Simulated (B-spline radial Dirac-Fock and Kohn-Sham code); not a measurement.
Binding energies of Np⁺ in different valence configurations

These are calculated numbers from a radial B-spline solver; the model is Dirac-Fock ΔSCF + Breit + QED. Electron correlation is not included.

Reference: the tabulated ground configuration [Rn] 5f4 6d1 7s1, with 2p1/2 21613.2 eV, 3p1/2 5384.8 eV, 3d5/2 3679.6 eV, 4d3/2 832.7 eV, 4d5/2 787.6 eV, 5p1/2 287.2 eV, Kα1 101054.4 eV, Kβ1 114221.9 eV, Lα1 13942.5 eV, Lβ2 16834.5 eV.

Shifts from the reference in eV.

```tsv
configuration	average energy	2p1/2	3p1/2	3d5/2	4d3/2	4d5/2	5p1/2	Kα1	Kβ1	Lα1	Lβ2
[Rn] 5f3 6d1 7s1 7p1	+5.10	+8.65	+9.14	+9.12	+9.04	+9.03	+8.69	-0.47	-0.89	-0.37	-0.29
[Rn] 5f4 7s1 7p1	+2.39	+3.11	+3.10	+3.09	+3.06	+3.06	+3.04	-0.09	-0.06	+0.03	+0.06
[Rn] 5f4 6d2	+1.61	-1.65	-1.64	-1.63	-1.60	-1.61	-1.60	+0.10	+0.07	-0.02	-0.05
[Rn] 5f2 6d3 7s1	+6.81	+11.10	+12.16	+12.13	+12.02	+12.01	+11.29	-0.77	-1.70	-0.84	-0.72
```
